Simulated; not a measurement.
All-electron atom: I2+ in [Kr] 4d10 5s2 5p3. Calculated with a radial shooting solver on a logarithmic mesh with Libxc functionals: scalar-relativistic Kohn-Sham, XLYP, spin-polarised, spherical densities, point nucleus; open shells are filled with parallel spins first (spin-orbit coupling, left out, can overturn this in heavy ions).

Local quantities along the radius. ELF = 1/(1 + alpha^2) is the electron localisation function; alpha = (tau - tau_W)/tau_unif compares the Pauli kinetic energy density with that of the uniform gas (summed over spins); 4 pi r^2 rho is in e/bohr; r v_xc is r times the local exchange-correlation potential of spin up (hartree bohr). tau is taken from the large components.

| r (bohr) | ELF | alpha | 4 pi r^2 rho | r v_xc |
|---|---|---|---|---|
| 0.001677 | 0.999 | 0.02401 | 4.721 | -0.1319 |
| 0.001937 | 0.999 | 0.02458 | 5.989 | -0.1422 |
| 0.002219 | 0.999 | 0.02532 | 7.468 | -0.1533 |
| 0.002563 | 0.999 | 0.02637 | 9.389 | -0.1668 |
| 0.00296 | 0.999 | 0.02776 | 11.74 | -0.1820 |
| 0.003418 | 0.999 | 0.02956 | 14.58 | -0.1990 |
| 0.003916 | 0.999 | 0.03174 | 17.77 | -0.2169 |
| 0.004522 | 0.999 | 0.03470 | 21.73 | -0.2377 |
| 0.005223 | 0.999 | 0.03856 | 26.30 | -0.2604 |
| 0.006032 | 0.998 | 0.04362 | 31.48 | -0.2850 |
| 0.00691 | 0.998 | 0.04992 | 36.86 | -0.3097 |
| 0.007981 | 0.997 | 0.05888 | 42.93 | -0.3372 |
| 0.009217 | 0.995 | 0.07125 | 49.15 | -0.3657 |
| 0.01064 | 0.992 | 0.08870 | 55.20 | -0.3946 |
| 0.01219 | 0.988 | 0.1123 | 60.36 | -0.4215 |
| 0.01408 | 0.978 | 0.1490 | 64.81 | -0.4488 |
| 0.01627 | 0.960 | 0.2048 | 67.76 | -0.4739 |
| 0.01878 | 0.922 | 0.2914 | 68.91 | -0.4958 |
| 0.02152 | 0.852 | 0.4171 | 68.27 | -0.5130 |
| 0.02485 | 0.724 | 0.6171 | 66.10 | -0.5273 |
| 0.0287 | 0.555 | 0.8960 | 63.17 | -0.5385 |
| 0.03315 | 0.405 | 1.213 | 60.67 | -0.5487 |
| 0.03798 | 0.328 | 1.430 | 59.96 | -0.5615 |
| 0.04386 | 0.328 | 1.430 | 62.04 | -0.5887 |
| 0.05065 | 0.408 | 1.205 | 67.38 | -0.6420 |
| 0.0585 | 0.542 | 0.9191 | 75.12 | -0.7155 |
| 0.06702 | 0.663 | 0.7125 | 82.69 | -0.7851 |
| 0.0774 | 0.739 | 0.5945 | 88.18 | -0.8452 |
| 0.08939 | 0.748 | 0.5797 | 88.66 | -0.8842 |
| 0.1032 | 0.682 | 0.6821 | 83.46 | -0.8999 |
| 0.1183 | 0.543 | 0.9169 | 75.16 | -0.8968 |
| 0.1366 | 0.382 | 1.273 | 66.80 | -0.8865 |
| 0.1578 | 0.322 | 1.452 | 63.11 | -0.8966 |
| 0.1822 | 0.402 | 1.220 | 65.65 | -0.9713 |
| 0.2087 | 0.565 | 0.8777 | 71.25 | -1.080 |
| 0.2411 | 0.709 | 0.6405 | 74.82 | -1.170 |
| 0.2784 | 0.764 | 0.5559 | 70.73 | -1.202 |
| 0.3215 | 0.720 | 0.6240 | 58.21 | -1.169 |
| 0.3683 | 0.535 | 0.9314 | 42.96 | -1.088 |
| 0.4254 | 0.263 | 1.676 | 29.93 | -0.9895 |
| 0.4913 | 0.198 | 2.014 | 24.40 | -0.9328 |
| 0.5674 | 0.394 | 1.240 | 25.38 | -1.061 |
| 0.65 | 0.661 | 0.7168 | 27.85 | -1.203 |
| 0.7507 | 0.765 | 0.5546 | 27.72 | -1.258 |
| 0.867 | 0.742 | 0.5899 | 23.59 | -1.232 |
| 1.001 | 0.624 | 0.7766 | 17.34 | -1.153 |
| 1.147 | 0.447 | 1.113 | 11.84 | -1.063 |
| 1.325 | 0.308 | 1.499 | 7.810 | -0.9886 |
| 1.53 | 0.321 | 1.453 | 5.573 | -0.9696 |
| 1.767 | 0.499 | 1.002 | 4.334 | -1.000 |
| 2.024 | 0.696 | 0.6607 | 3.421 | -1.001 |
| 2.338 | 0.792 | 0.5119 | 2.441 | -0.9432 |
| 2.7 | 0.784 | 0.5248 | 1.509 | -0.8375 |
| 3.118 | 0.680 | 0.6855 | 0.7842 | -0.7056 |
| 3.573 | 0.476 | 1.049 | 0.3535 | -0.5827 |
| 4.126 | 0.213 | 1.925 | 0.1236 | -0.4892 |
| 4.765 | 0.055 | 4.136 | 0.03409 | -0.4704 |
| 5.503 | 0.009 | 10.72 | 0.007062 | -0.3034 |
| 6.305 | 0.001 | 32.16 | 0.001179 | -0.1628 |
| 7.281 | 0.000 | 129.7 | 0.0001248 | -0.1116 |

On this mesh the ELF has minima near r = 0.038, 0.16, 0.49, 1.3 bohr, which separate the shells, and maxima near 0.089 (0.75), 0.28 (0.76), 0.75 (0.76), 2.3 (0.79).

The run behind this took 0.22 s (wall time) on one thread (processor not recorded).
